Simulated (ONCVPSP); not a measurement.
# Fr ONCV: all-electron and pseudo phase curves

```
Element                 : Fr (Z = 87)
Generator               : ONCVPSP 4.0.1
Type                    : optimised norm-conserving Vanderbilt (ONCV)
Functional              : LDA (Perdew-Wang 92)
Relativity              : scalar-relativistic
Frozen core             : [Xe] 4f14 5d10 6s2
Valence charge          : 7
Reference configuration : 6p6 7s1
Partial waves           : 7s: rc 4.00 bohr, ncon 4, nbas 8, qcut 1.3 1/bohr, 2 projectors, debl 2.8 Ha; 6p: rc 3.35 bohr, ncon 3, nbas 8, qcut 5 1/bohr, 2 projectors, debl 1.4 Ha; d scattering state at 0.03 Ha: rc 3.95 bohr, ncon 4, nbas 8, qcut 2.1 1/bohr, 1 projector
Local potential         : polynomial inside 2.45 bohr (lpopt 5, dvloc0 0 Ha)
Core correction         : Teter function, fcfact 4, rcfact 1.36
```

In the d channel the program set the typed energies aside and used 0.050 Ha.

The phase is arctan(r·R′/R) of the radial function R(r), unwrapped; energies in Ha, scanned from -2 to 5 Ha. A pole is an energy at which the radial function vanishes at the test radius. The pseudo phase is shifted by a multiple of π to meet the all-electron one at the reference energy, and phase errors are pseudo minus all-electron; the curves can meet again beyond the range given. Levels narrower than the energy grid can be missing from the lists of poles.

| channel | radius (bohr) | reference energy (Ha) | poles, all-electron | poles, pseudo | unbroken range about the reference energy with phases within 0.05 rad | phase error 1 Ha above the reference energy (rad) |
| --- | --- | --- | --- | --- | --- | --- |
| s | 4.05 | -0.09 | -1.04, 0.56, 2.66 | 0.30, 0.65, 2.66, 3.29 | -1.0 to 0.2 | -3.143 |
| p | 3.41 | -0.45 | -0.31, 1.90 | -0.31, 1.89, 4.12 | below 2.7 | -0.002 |
| d | 4.00 | 0.05 | 0.33, 1.93, 4.42 | 0.33, 1.89, 3.32 | below 0.8 | +0.071 |

Note: no bound ghost flagged; GHOST(+) flagged for s at 10.7 eV, s at 85.8 eV.

Phases in the p channel:

| E (Ha) | all-electron | pseudo |
| --- | --- | --- |
| -1.98 | 1.379 | 1.379 |
| -1.62 | 1.347 | 1.347 |
| -1.26 | 1.290 | 1.290 |
| -0.90 | 1.136 | 1.136 |
| -0.54 | -0.782 | -0.782 |
| -0.18 | -1.690 | -1.690 |
| 0.18 | -1.982 | -1.983 |
| 0.54 | -3.200 | -3.202 |
| 0.90 | -4.360 | -4.360 |
| 1.26 | -4.574 | -4.575 |
| 1.62 | -4.665 | -4.666 |
| 1.98 | -4.726 | -4.728 |
| 2.34 | -4.784 | -4.792 |
| 2.70 | -4.868 | -4.906 |
| 3.06 | -5.096 | -5.657 |
| 3.42 | -6.848 | -7.604 |
| 3.78 | -7.600 | -7.779 |
| 4.14 | -7.729 | -7.859 |
| 4.50 | -7.785 | -7.952 |
| 4.86 | -7.820 | -8.411 |

The ONCVPSP run behind this needed 6 s of wall time on one thread (processor not recorded).
